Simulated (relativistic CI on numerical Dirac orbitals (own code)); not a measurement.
# One change at a time: Ac XXI

Base calculation: Dirac-Coulomb-Breit CI, separate exchange-only KLI orbitals for each configuration, QED by a radiative potential, unscaled Slater integrals.

Configurations in the expansion (outside the closed core [Kr] 4d10 4f14): 5s2.5p6.5d, 5s2.5p6.5f, 5s2.5p5.5d2, 5s2.5p6.6s, 5s.5p6.5d2, 5s2.5p6.5g, 5s2.5p5.5d.5f, 5s2.5p6.6p, 5s2.5p6.6d, 5s.5p6.5d.5f, 5s2.5p5.5d.5g, 5s2.5p5.5d.6s, 5s2.5p6.7s, 5p6.5d3, 5p5.5d4, 5p5.5d3.5f. Double excitations out of closed p, d and f shells are left out; levels of such configurations are missing from the list, as are those of other unlisted configurations, and high levels can miss mixing partners. These lack a partner that the ground configuration has and come out too high: 5s2.5p5.5d.5g, 5s2.5p5.5d.6s.

Variants: (1) only the first 3 configurations; (2) one mean potential for all configurations. Shifts of the energy above 5s2.5p6.5d 2D_3/2, in cm⁻¹, for the lowest level and the first level of each name with at least 55 % of one term (blank where a level changes its place among those of its configuration and J or its character, or is not in the variant):

| Level | Base | Δ(1) | Δ(2) |
| --- | --- | --- | --- |
| 5s2.5p6.5d 2D_3/2 | 0 | 0 | 0 |
| 5s2.5p6.5d 2D_5/2 | 67979 | +158 | -43 |
| 5s2.5p5.5d2 4D°_1/2 | 705740 | -8629 | -621 |
| 5s2.5p5.5d2 4G°_9/2 | 777218 | -5699 | -600 |
| 5s2.5p5.5d2 2F°_5/2 | 856058 | -7194 | -766 |
| 5s2.5p5.5d2 2P°_1/2 | 882151 | -8151 | -611 |
| 5s2.5p6.6s 2S_1/2 | 887122 |  | -682 |
| 5s2.5p5.5d2 2P°_3/2 | 930081 | -7448 | -655 |
| 5s2.5p6.5f 2F°_7/2 | 1009549 | -4059 | -722 |
| 5s2.5p6.5f 2F°_5/2 | 1011814 | -3234 | -699 |
| 5s2.5p6.6p 2P°_1/2 | 1092999 |  | -616 |
| 5s2.5p6.6p 2P°_3/2 | 1245501 |  | -516 |
| 5s2.5p5.5d.6s 4P°_1/2 | 1582741 |  | -730 |
| 5s2.5p6.6d 2D_3/2 | 1582932 |  | -375 |
| 5s2.5p5.5d.6s 4P°_3/2 | 1601533 |  | -750 |
| 5s2.5p5.5d.6s 2P°_1/2 | 1610915 |  | -665 |
| 5s2.5p6.6d 2D_5/2 | 1613666 |  | -122 |

At this charge energies of transitions that change n are usually good to better than 1 %, and those within a shell (Δn = 0) to a few per cent.

Ionisation energy from the two ground configurations alone: base 470.582 eV. The NIST ASD value (theoretical) is 470 eV.

LS names give the leading component of a level, which can be under half, so a name can repeat, a term be missing and a line seem to break the LS rules.

Timing: 3 timed runs behind this needed 0.36 to 3.2 s of wall time each, on one thread of Arm Neoverse N1. The hosts were shared with other jobs, which can slow a run.
